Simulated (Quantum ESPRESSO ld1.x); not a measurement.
Task: The mean radii <r> (bohr) of the occupied orbitals of an atom or ion are listed with their occupations. Calculated with ld1.x of Quantum ESPRESSO 7.5: scalar-relativistic Kohn-Sham, LDA (Slater exchange, VWN5 correlation), spin-polarised, spherical densities, point nucleus.

orbital  occ.      <r>
1s up       1  0.01321
1s down     1  0.01321
2s up       1  0.05545
2s down     1  0.05545
2p up       3  0.05201
2p down     3  0.05201
3s up       1   0.1431
3s down     1   0.1431
3p up       3   0.1479
3p down     3   0.1479
3d up       5   0.1347
3d down     5   0.1347
4s up       1   0.3091
4s down     1   0.3091
4p up       3   0.3340
4p down     3   0.3340
4d up       5   0.3459
4d down     5   0.3459
4f up       7   0.3395
4f down     7   0.3395
5s up       1   0.6336
5s down     1   0.6334
5p up       3   0.7098
5p down     3   0.7092
5d up       5   0.8106
5d down     5   0.8085
6s up       1    1.242
6s down     1    1.238
6p up       2    1.403

Name the element and its charge. Open shells, if any, are filled with parallel spins first.

Result: Z = 94, plutonium, charge +12: Pu12+ in [Hg] 6p2. The 1s radius gives Z: for a bare nucleus <r> = (2 gamma + 1)/(2Z) with gamma = sqrt(1 - (Z/c)^2), 0.01306 bohr for Z = 94, and screening makes it slightly larger (0.01321 here). The occupations add up to 82, and the charge is Z minus that.

Run time: the run behind this took 1.1 s of wall time on one thread of Intel Xeon at 2.6 GHz. The host was shared with other jobs.
